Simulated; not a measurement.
Values are calculated unless marked as measured or tabulated.
All-electron atom: Sg5+ in [Rn] 5f14 6d1.

Code: a radial shooting solver on a logarithmic mesh with Libxc functionals. Model: scalar-relativistic Kohn-Sham, LDA (Slater exchange, Perdew-Wang correlation), spin-polarised, spherical densities, finite nucleus; open shells are filled with parallel spins first (spin-orbit coupling, left out, can overturn this in heavy ions); Fermi nuclear charge, rms radius 5.97 fm (estimated from 0.836 A^(1/3) + 0.57 fm).

Energy parts (eV):
part                       energy
total                 -1100166.98
kinetic                1393173.65
electron-nucleus      -2870804.01
Hartree                 393615.17
exchange-correlation    -16151.78

Orbitals (lengths in bohr, moments of r in powers of bohr):
orbital  occ.  eigenvalue (eV)      <r>      <r^2>   <1/r>       <r^4>
1s down     1        -165637.6  0.01088  0.0001704   163.0   8.816e-08
1s up       1        -165637.6  0.01088  0.0001704   163.0   8.816e-08
2s up       1        -32877.42  0.04561   0.002495   38.53  0.00001115
2s down     1        -32877.39  0.04561   0.002495   38.53  0.00001115
2p up       3        -25652.84  0.04466   0.002456   29.09  0.00001217
2p down     3        -25652.82  0.04466   0.002456   29.09  0.00001217
3s up       1        -8707.186   0.1184    0.01611   13.92   0.0003935
3s down     1        -8707.173   0.1184    0.01611   13.92   0.0003935
3p up       3        -6761.898   0.1263    0.01855   11.34   0.0005385
3p down     3        -6761.885   0.1263    0.01855   11.34   0.0005385
3d up       5        -5435.232   0.1159    0.01570   10.31   0.0004272
3d down     5        -5435.211   0.1159    0.01570   10.31   0.0004272
4s up       1        -2440.883   0.2532    0.07237   6.106    0.007461
4s down     1        -2440.858   0.2532    0.07237   6.106    0.007461
4p up       3        -1809.578   0.2798    0.08884   5.112     0.01141
4p down     3        -1809.553   0.2798    0.08884   5.112     0.01141
4d up       5        -1304.367   0.2888    0.09578   4.595     0.01390
4d down     5        -1304.338   0.2888    0.09578   4.595     0.01390
4f up       7        -813.4117   0.2763    0.08823   4.249     0.01324
4f down     7        -813.3850   0.2763    0.08823   4.249     0.01324
5s up       1        -634.0511   0.5055     0.2858   2.870      0.1136
5s down     1        -633.9955   0.5055     0.2858   2.870      0.1136
5p up       3        -426.9112   0.5792     0.3765   2.393      0.2006
5p down     3        -426.8592   0.5792     0.3765   2.393      0.2005
5d up       5        -248.2037   0.6615     0.4964   2.025      0.3658
5d down     5        -248.1436   0.6614     0.4961   2.025      0.3653
6s up       1        -145.6240    1.074      1.286   1.251       2.333
6s down     1        -145.3117    1.073      1.282   1.253       2.316
6p up       3         -94.3079    1.333      1.983  0.9746       5.654
6p down     3         -93.7454    1.329      1.973  0.9779       5.593
5f up       7         -84.6837   0.8549     0.8618   1.529       1.329
5f down     7         -84.5205   0.8528     0.8571   1.532       1.310
6d up       1         -52.8018    1.802      3.643  0.6999       19.69
6d down     0         -51.9869    1.799      3.638  0.7018       19.73

The highest occupied level is 6d up at -52.802 eV. Spin moment in Bohr magnetons: 1. The density falls to 0.001 e/bohr^3 at r = 3.08 bohr. The electron density at the nucleus is 2.33e+07 e/bohr^3 (large components only). Summed over all electrons, <r^2> = 41.09 bohr^2, which gives a Langevin (diamagnetic) susceptibility term of -32.5 x 10^-6 cm^3/mol. The spin density at the nucleus is -32.24 e/bohr^3 (1s -0.30, 2s -1.51, 3s 0.43, 4s 0.56, 5s 0.15, 6s -31.57).

The run behind this took 0.5 s of wall time on one thread (processor not recorded).
